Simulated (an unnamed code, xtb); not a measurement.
## Ligand exchange: C2H3Br + SiH3I → C2H6Si + IBr

Species: C2H3Br (vinyl bromide) `C=CBr`, singlet; SiH3I `[SiH3]I`, singlet; C2H6Si (vinylsilane) `C=C[SiH3]`, singlet; IBr (iodine monobromide), singlet. The partners trade Br for SiH3: C–Br and I–SiH3 bonds give way to C–SiH3 and I–Br.

Shapes, held fixed at every level: PBE0-D4/def2-TZVP. Programs: unnamed code, xtb 6.7.1. The zero-point and thermal change to 298 K, harmonic and unscaled (PBE0-D4/def2-TZVP), is +0.9 kJ/mol.

```csv
level,kind,ΔH(298 K) (kJ/mol),less CCSD(T)/def2-TZVPP,core time (sum over the molecules)
GFN1-xTB,semi-empirical,+140.7,+59.9,–
HF/def2-SVP,Hartree–Fock,+75.6,-5.2,–
r2SCAN-D4/def2-TZVPP,meta-GGA,+78.8,-2.0,23 s
B3LYP-D4/def2-TZVPP,global hybrid,+64.3,-16.5,17 s
PBE0-D4/def2-TZVPP,global hybrid,+76.3,-4.5,13 s
B2PLYP/def2-TZVPP,double hybrid,+74.3,-6.5,22 s
MP2/def2-TZVPP,perturbation theory,+93.8,+13.0,–
CCSD(T)/def2-TZVPP,coupled cluster or CI,+80.8,0.0,2.2 min
```

The highest level, CCSD(T)/def2-TZVPP, gives ΔH(298 K) = +80.8 kJ/mol; the levels span +64.3 to +140.7. GFN1-xTB strays far from the other rows. The column of differences is taken from that level and isn't an error. No measured value is set beside it here. For atoms past krypton def2 sets carry core potentials with scalar relativity. Relativity is left out for Br. Outer-core shells of Br, I are correlated in most correlated rows, in sets that cover them unevenly. Core time is wall time times threads, on shared x86 and Arm servers, and rough.

Cost: timed runs on various AMD EPYC, Arm Neoverse and Intel Xeon processors (where recorded). For example: PBE0-D4/def2-TZVP vibrational analysis in the unnamed code (4 runs, 2 to 9 atoms), 6.5 to 65 s each on 2 to 4 threads. Some hosts were shared with other jobs. The unnamed code was a development build.
